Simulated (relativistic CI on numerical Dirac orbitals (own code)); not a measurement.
Slater and spin-orbit integrals, Lr94+

Calculated at this level of theory: Dirac-Coulomb-Breit CI, KLI orbitals optimised for each configuration, a model potential for QED, unscaled Slater integrals (own radial code, finite nucleus).

Slater integrals F^k, G^k are unscaled and averaged over j, outside the closed core 1s2; ζ comes from projecting the Hamiltonian with its Breit term on Σ l·s of the shell.

- 2s²2p⁵: ζ(2p) = 3.7482e+07 cm⁻¹; <r>(2p) = 0.04419, <r^2>(2p) = 0.00244 (bohr units).
- 2s²2p⁴3s: F^2(2p,2p) = 2.0477e+06, ζ(2p) = 3.7788e+07, G^1(2p,3s) = 243410 cm⁻¹; <r>(2p) = 0.04402, <r^2>(2p) = 0.002421, <r>(3s) = 0.1135, <r^2>(3s) = 0.01487 (bohr units).
- 2s²2p⁴3p: F^2(2p,2p) = 2.047e+06, ζ(2p) = 3.7793e+07, F^2(2p,3p) = 607980, G^0(2p,3p) = 268230, G^2(2p,3p) = 272700, ζ(3p) = 1.077e+07 cm⁻¹; <r>(2p) = 0.04404, <r^2>(2p) = 0.002423, <r>(3p) = 0.1157, <r^2>(3p) = 0.01569 (bohr units).

Averages of the first 10 configurations, taken without configuration mixing, which lowers the lowest level and can move excited configurations by several eV; other configurations of the list can lie among them:

```
Configuration  Parity  States  Average energy above the lowest level (eV)
       2s²2p⁵     odd       6                                      2324.9
        2s2p⁶    even       2                                      7798.1
     2s²2p⁴3s    even      30                                     20755.3
     2s²2p⁴3p     odd      90                                     22328.2
     2s²2p⁴3d    even     150                                     23461.5
        2p⁶3s    even       2                                     31725.0
        2p⁶3p     odd       6                                     33274.3
      2s2p⁵3s     odd      24                                     26190.5
        2p⁶3d    even      10                                     34409.9
      2s2p⁵3p    even      72                                     27751.6
```

Timing: the run behind this took 0.76 s (wall time) on one thread (processor not recorded).
